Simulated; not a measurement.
Species: Ra4+. Configuration: [Hg] 6p3 5f1 (not the ground configuration).

All-electron calculation, scalar-relativistic Kohn-Sham, SCAN, spin-polarised, spherical densities, finite nucleus; open shells are filled with parallel spins first (spin-orbit coupling, left out, can overturn this in heavy ions); meta-GGA in the generalised Kohn-Sham scheme; Fermi nuclear charge, rms radius 5.7211 fm. Program: a radial shooting solver on a logarithmic mesh with Libxc functionals.

Energy parts (eV):
part                       energy
total                  -679269.16
kinetic                 784517.98
electron-nucleus      -1704668.87
Hartree                 252767.66
exchange-correlation    -11885.92

Orbitals (lengths in bohr, moments of r in powers of bohr; r(max) is where P^2 peaks; r(90%) holds 90 % of the orbital's charge):
orbital  occ.  eigenvalue (eV)    r(max)  r(90%)
1s up       1        -104274.5  0.008783  0.0268
1s down     1        -104274.4  0.008783  0.0268
2s up       1        -19227.92   0.05162  0.0954
2s down     1        -19227.85   0.05162  0.0954
2p up       3        -16209.81   0.04363  0.0922
2p down     3        -16209.71   0.04363  0.0922
3s up       1        -4811.936    0.1457   0.232
3s down     1        -4811.807    0.1457   0.232
3p up       3        -3960.012    0.1474   0.241
3p down     3        -3959.865    0.1474   0.241
3d up       5        -3166.295    0.1205   0.227
3d down     5        -3166.146    0.1205   0.227
4s up       1        -1215.593    0.3259   0.491
4s down     1        -1215.444    0.3259   0.491
4p up       3        -935.6674    0.3460   0.532
4p down     3        -935.5311    0.3460   0.532
4d up       5        -634.9452    0.3501   0.569
4d down     5        -634.7615    0.3501   0.569
4f up       7        -311.1627    0.3084   0.605
4f down     7        -310.8957    0.3084   0.605
5s up       1        -281.6904    0.6890    1.04
5s down     1        -281.5631    0.6892    1.04
5p up       3        -198.2960    0.7651    1.18
5p down     3        -198.2085    0.7660    1.18
5d up       5        -106.2353    0.8783    1.46
5d down     5        -105.4482    0.8777    1.45
5f up       1         -29.5125     1.340    2.75
6s up       1         -71.6048     1.514    2.32
6s down     1         -67.6373     1.497    2.29
6p up       3         -51.5395     1.775    2.74

The highest occupied level is 5f up at -29.512 eV. The density falls to 0.001 e/bohr^3 at r = 3.56 bohr.

Empty levels of this run are not shown, since the potential may be unsettled where no density lies.

Timing: the run behind this took 0.33 s of wall time on one thread (processor not recorded).
